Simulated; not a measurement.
Results of a calculation; reference values are marked as such.
Species: Fm1.5+. Configuration: [Rn] 5f11 6d1.5 (fractional occupations, a model configuration). Code: a radial shooting solver on a logarithmic mesh with Libxc functionals. Model: scalar-relativistic Kohn-Sham, PBEsol, spin-unpolarised, spherical densities, finite nucleus; Fermi nuclear charge, rms radius 5.89 fm (estimated from 0.836 A^(1/3) + 0.57 fm).

X-ray form factor f0, the Fourier transform of the density (f0(0) = 98.5):

| sin(theta)/lambda (1/angstrom) | f0 (electrons) |
|---|---|
| 0.05 | 97.396 |
| 0.1 | 94.401 |
| 0.15 | 90.197 |
| 0.2 | 85.421 |
| 0.25 | 80.523 |
| 0.3 | 75.791 |
| 0.4 | 67.347 |
| 0.5 | 60.397 |
| 0.6 | 54.673 |
| 0.8 | 45.766 |
| 1 | 39.158 |
| 1.25 | 32.895 |
| 1.5 | 27.877 |
| 2 | 20.253 |

Run time: the calculation behind this needed 0.2 s on one thread (processor not recorded).
